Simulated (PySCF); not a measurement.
Isomers of C9H9FO2, one GFN2-xTB conformer each. Single-point energies are computed at PBE0/pcSseg-1 (PySCF, gas phase, no added dispersion term), electronic only.

```csv
SMILES,GFN2-xTB relative energy (kJ/mol)
CO[C@]1(F)COc2ccccc21,5.1
CCOC(=O)c1cccc(F)c1,4.9
FCc1ccc2c(c1)OCCO2,0.0
COc1cc(C(=O)F)ccc1C,12.5
CCOC(=O)c1ccc(F)cc1,3.5
COc1cccc2c1[C@H](F)CO2,6.2
CCOC(=O)c1ccccc1F,11.7
```

Conformers: `[CH3:1][O:2][C@:3]1([F:4])[CH2:5][O:6][c:7]2[cH:8][cH:9][cH:10][cH:11][c:12]21` with C1–O2–C3–F4 -65°; `[CH3:1][CH2:2][O:3][C:4](=[O:5])[c:6]1[cH:7][cH:8][cH:9][c:10]([F:11])[cH:12]1` with C1–C2–O3–C4 180°, C2–O3–C4–O5 0°, O3–C4–C6–C7 180°; `[F:1][CH2:2][c:3]1[cH:4][cH:5][c:6]2[c:7]([cH:8]1)[O:9][CH2:10][CH2:11][O:12]2` with F1–C2–C3–C4 -2°, C6–C7–O9–C10 -15°, C7–O9–C10–C11 45°, O9–C10–C11–O12 -63°, C10–C11–O12–C6 45°; `[CH3:1][O:2][c:3]1[cH:4][c:5]([C:6](=[O:7])[F:8])[cH:9][cH:10][c:11]1[CH3:12]` with C1–O2–C3–C4 0°, C4–C5–C6–O7 0°; `[CH3:1][CH2:2][O:3][C:4](=[O:5])[c:6]1[cH:7][cH:8][c:9]([F:10])[cH:11][cH:12]1` with C1–C2–O3–C4 180°, C2–O3–C4–O5 0°, O3–C4–C6–C7 180°; `[CH3:1][O:2][c:3]1[cH:4][cH:5][cH:6][c:7]2[c:8]1[C@H:9]([F:10])[CH2:11][O:12]2` with C1–O2–C3–C4 -2°; `[CH3:1][CH2:2][O:3][C:4](=[O:5])[c:6]1[cH:7][cH:8][cH:9][cH:10][c:11]1[F:12]` with C1–C2–O3–C4 81°, C2–O3–C4–O5 0°, O3–C4–C6–C7 172°.

**Question.** What does PBE0/pcSseg-1 give for the same structures?

**Answer.** 
```csv
SMILES,PBE0/pcSseg-1 E (Eh),PBE0/pcSseg-1 (kJ/mol),GFN2-xTB (kJ/mol),point group
CCOC(=O)c1ccc(F)cc1,-597.95717,0.0,3.5,Cs
CCOC(=O)c1cccc(F)c1,-597.95597,3.2,4.9,Cs
COc1cc(C(=O)F)ccc1C,-597.95209,13.3,12.5,Cs
CCOC(=O)c1ccccc1F,-597.95044,17.7,11.7,C1
CO[C@]1(F)COc2ccccc21,-597.92188,92.6,5.1,C1
FCc1ccc2c(c1)OCCO2,-597.91631,107.3,0.0,C1
COc1cccc2c1[C@H](F)CO2,-597.91612,107.8,6.2,C1
```

GFN2-xTB puts FCc1ccc2c(c1)OCCO2 lowest instead; measured from each level's own lowest isomer, the values differ by up to 107.3 kJ/mol (FCc1ccc2c(c1)OCCO2: 0.0 against 107.3). As drawn, the lowest has a C=O bond and a C(=O)–O unit, which the highest lacks. Neighbours about 10 kJ/mol apart or less (CCOC(=O)c1ccc(F)cc1 and CCOC(=O)c1cccc(F)c1; CCOC(=O)c1cccc(F)c1 and COc1cc(C(=O)F)ccc1C; COc1cc(C(=O)F)ccc1C and CCOC(=O)c1ccccc1F; FCc1ccc2c(c1)OCCO2 and COc1cccc2c1[C@H](F)CO2) can change places with a better method, another conformer or zero-point energy.

**Question.** Which frontier levels, dipoles and rotational constants go with these structures?

**Answer.** 
```csv
SMILES,"HOMO (eV, PBE0/pcSseg-1)",LUMO (eV),dipole (D),"A, B, C (MHz)"
CCOC(=O)c1ccc(F)cc1,-7.54,-1.36,2.14,"2609, 435.1, 374.7"
CCOC(=O)c1cccc(F)c1,-7.50,-1.57,0.70,"1726, 532.1, 408.8"
COc1cc(C(=O)F)ccc1C,-6.97,-1.80,4.10,"1574, 634.9, 455.0"
CCOC(=O)c1ccccc1F,-7.52,-1.47,1.34,"2013, 603.8, 487.9"
CO[C@]1(F)COc2ccccc21,-6.67,-0.68,1.68,"1584, 849.0, 651.5"
FCc1ccc2c(c1)OCCO2,-6.29,-0.27,3.09,"2636, 537.9, 454.1"
COc1cccc2c1[C@H](F)CO2,-6.45,-0.42,2.30,"1341, 914.4, 571.4"
```

Run times: 7 timed runs behind this (PBE0/pcSseg-1 NMR shielding; inputs of 21 atoms) took 61 s to 2.7 min of wall time each (median 66 s), on one thread (processor not recorded).
